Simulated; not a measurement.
AlBF2H2: structure from calculated spectroscopic constants

These gas-phase data were calculated for one isomer of AlBF2H2 at PBE0-D3(BJ)/pcseg-1 (harmonic, unscaled wavenumbers; equilibrium rotational constants with average atomic masses):

| Property | Result |
| --- | --- |
| rotational constants | 6.443, 5.343, 2.994 GHz |
| all wavenumbers above 1500 cm⁻¹ | 2714, 2621 |
| dipole moment | 2.32 D (PBE0/def2-TZVPD) |

Candidates:

(1) `F[BH][AlH][F]`, a singlet
(2) `[BH2][Al]([F])[F]`, a singlet

Which candidate do the data belong to?

Candidate (2). No mode falls between 1700 and 2050 cm⁻¹, where the Al–H stretch of (1) would stand.

The same quantities for all candidates:

|  | rotational constants (GHz) | wavenumbers above 1500 cm⁻¹ | dipole (D) | E above the lowest, PBE0-D3(BJ)/pcseg-1 (kcal/mol) |
| --- | --- | --- | --- | --- |
| (1) | 16.66, 2.465, 2.325 | 2597, 1943 | 1.50 | 10.8 |
| (2) | 6.443, 5.343, 2.994 | 2714, 2621 | 2.32 | 0.0 |

Each candidate is one conformer. Programs: an electronic-structure code.

Timing: 6 timed runs behind this (inputs of 6 atoms) needed 6 to 70 s of wall time each (median 31 s), on one thread of Arm Neoverse V1. The hosts were shared, so the times are rough. The program was a development build.
